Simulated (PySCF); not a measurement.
## ²⁹Si chemical shifts

One averaged value for each set of equivalent atoms, a single conformation, no solvent, non-relativistic. Shielding tensors at PBE0/pcSseg-1 (GIAO); coordinates at the GFN2-xTB level; PySCF 2.14.

Shieldings were converted by a linear fit to measured shifts: ²⁹Si: δ = 279.94 − 0.822σ (rms 8.9 ppm, 72 shifts, 25.8 ppm with the 6 outliers that the fit left out vs TMS, solution or neat liquid). A few per cent of atoms miss by over 2 rms, more outside the fitted compound classes.

Give the ²⁹Si shifts of `CC[SiH2]SC(C)(C)C=O`, `Cn1cnnc1[SiH3]`, `Cn1nncc1[SiH3]`, `CN[Si@@H](F)[C@H](C)[SiH3]`, `C[P@@]1(=O)CCC=C1[SiH3]`, `ClCC1=C[SiH2][C@H]1Cl`, `C#C[P@](=O)(CC)C[SiH3]`, `C=CC[Si]1(C#N)[SiH2]C[SiH2]1`.

Answers


```json
{"compound": "CC[SiH2]SC(C)(C)C=O", "environment": "silicon bonded to C, S, 2 H", "δ (ppm)": "-27.3"}
{"compound": "Cn1cnnc1[SiH3]", "environment": "silicon bonded to C, 3 H", "δ (ppm)": "-80.0"}
{"compound": "Cn1nncc1[SiH3]", "environment": "silicon bonded to C, 3 H", "δ (ppm)": "-81.0"}
{"compound": "[CH3:1][NH:2][Si@@H:3]([F:4])[C@H:5]([CH3:6])[SiH3:7]", "environment": "Si3: silicon bonded to C, F, N, H", "δ (ppm)": "-11.0"}
{"compound": "[CH3:1][NH:2][Si@@H:3]([F:4])[C@H:5]([CH3:6])[SiH3:7]", "environment": "Si7: silicon bonded to C, 3 H", "δ (ppm)": "-62.4"}
{"compound": "C[P@@]1(=O)CCC=C1[SiH3]", "environment": "silicon bonded to C, 3 H", "δ (ppm)": "-74.9"}
{"compound": "ClCC1=C[SiH2][C@H]1Cl", "environment": "silicon bonded to 2 C, 2 H, in a 4-membered ring", "δ (ppm)": "-33.1"}
{"compound": "C#C[P@](=O)(CC)C[SiH3]", "environment": "silicon bonded to C, 3 H", "δ (ppm)": "-74.5"}
{"compound": "[CH2:1]=[CH:2][CH2:3][Si:4]1([C:5]#[N:6])[SiH2:7][CH2:8][SiH2:9]1", "environment": "Si4: silicon bonded to 2 C, 2 Si, in a 4-membered ring", "δ (ppm)": "-28.8"}
{"compound": "[CH2:1]=[CH:2][CH2:3][Si:4]1([C:5]#[N:6])[SiH2:7][CH2:8][SiH2:9]1", "environment": "Si7/9: silicon bonded to C, Si, 2 H, in a 4-membered ring (×2)", "δ (ppm)": "-48.5"}
```

Timing: 8 timed runs behind this (PBE0/pcSseg-1 NMR shielding; inputs of 13 to 23 atoms) took 15 s to 1.9 min of wall time each (median 44 s), on one thread of various Arm Neoverse and Intel Xeon processors (where recorded). Some hosts were shared with other jobs, which can slow a run.
